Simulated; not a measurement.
Results of a calculation; reference values are marked as such.
Task: The mean radii <r> (bohr) of the occupied orbitals of an atom or ion are listed with their occupations. Level of theory: Dirac Kohn-Sham, exchange-only B88, spin-unpolarised, spherical densities, point nucleus (a radial shooting solver on a logarithmic mesh with Libxc functionals).

orbital  occ.       <r>
1s1/2       2  0.009360
2s1/2       2   0.03848
2p1/2       2   0.02982
2p3/2       4   0.04370
3s1/2       2    0.1026
3p1/2       2   0.09505
3p3/2       4    0.1198
3d3/2       4    0.1020
3d5/2       6    0.1086
4s1/2       2    0.2206
4p1/2       2    0.2167
4p3/2       4    0.2616
4d3/2       4    0.2528
4d5/2       6    0.2644
4f5/2       6    0.2435
4f7/2       8    0.2489
5s1/2       2    0.4354
5p1/2       2    0.4430
5p3/2       4    0.5304
5d3/2       4    0.5585
5d5/2       6    0.5839
6s1/2       2    0.8800
6p1/2       2    0.9373
5f5/2       6    0.6668
5f7/2       8    0.6825
6p3/2       4     1.162
6d3/2     3.6     1.464
6d5/2     5.4     1.569
7s1/2       2     2.112
7p1/2       1     2.593
7p3/2       2     3.797

Name the element and its charge. Open shells, if any, are shared by 2j + 1.

Result: Z = 114, flerovium, charge 0: Fl in [Rn] 5f14 6d9 7s2 7p3. The 1s radius gives Z: for a bare nucleus <r> = (2 gamma + 1)/(2Z) with gamma = sqrt(1 - (Z/c)^2), 0.009254 bohr for Z = 114, and screening makes it slightly larger (0.009360 here). The occupations add up to 114, and the charge is Z minus that.

Run time: the run behind this needed 0.36 s of wall time on one thread of Arm Neoverse N1. The host was shared with other jobs.
